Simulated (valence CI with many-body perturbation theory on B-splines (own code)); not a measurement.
# Ds XCVIII: fill in the table

Method: valence CI with perturbative core correlation (CI+MBPT): three valence electrons over a frozen Dirac-Fock core [Ne], radial functions for each j: 11 s, 11 p, 9 d, 7 f, 5 g, 2 h, 1 i, with the one-electron correlation potential Σ1, the two-electron term Σ2, the three-electron term Σ3, Breit, model QED; selected CI, second order for the rest (own B-spline code, finite nucleus).

The last digits are not significant, and no measured levels were compared; by estimate large intervals hold to a few tenths of a per cent, small ones and those within an open d or f shell to about a per cent.

```
                     Level  E (eV)
        (3s^2 3p1/2) J=1/2     0.0
        (3s 3p1/2^2) J=1/2       ?
        (3s^2 3p3/2) J=3/2  2731.3
(3s 3p1/2 3p3/2) J=3/2 [a]  2997.0
    (3s 3p1/2 3p3/2) J=5/2  3028.6
(3s 3p1/2 3p3/2) J=3/2 [b]  3051.5
    (3s 3p1/2 3p3/2) J=1/2  3079.2
        (3s^2 3d3/2) J=3/2  3133.7
(3s 3p1/2 3d3/2) J=3/2 [a]  3341.9
    (3s 3p1/2 3d3/2) J=5/2       ?
     (3p1/2^2 3p3/2) J=3/2  3381.0
    (3s 3p1/2 3d3/2) J=1/2       ?
(3s 3p1/2 3d3/2) J=3/2 [b]  3453.8
        (3s^2 3d5/2) J=5/2  3611.1
     (3p1/2^2 3d3/2) J=3/2       ?
(3s 3p1/2 3d5/2) J=5/2 [a]  3882.7
    (3s 3p1/2 3d5/2) J=7/2       ?
(3s 3p1/2 3d5/2) J=5/2 [b]  3927.8
    (3s 3p1/2 3d5/2) J=3/2       ?
     (3p1/2^2 3d5/2) J=5/2  4265.1
```

Levels are named by their leading jj configuration (3d3/2^4 stands for four electrons in 3d with j = 3/2), which in mixed levels can hold well under half, so a name can repeat and another be missing. Letters in brackets count levels of one name in rising energy.

(1) The levels stand in rising order. What does the calculation give for the missing energies?

## Answers

(1) (3s 3p1/2^2) J=1/2 322.7; (3s 3p1/2 3d3/2) J=5/2 3376.5; (3s 3p1/2 3d3/2) J=1/2 3427.9; (3p1/2^2 3d3/2) J=3/2 3729.7; (3s 3p1/2 3d5/2) J=7/2 3909.7; (3s 3p1/2 3d5/2) J=3/2 3931.8.

Cost: the calculation behind this took 83 s on one thread of Arm Neoverse V2. The host was shared with other jobs, which can slow a run.
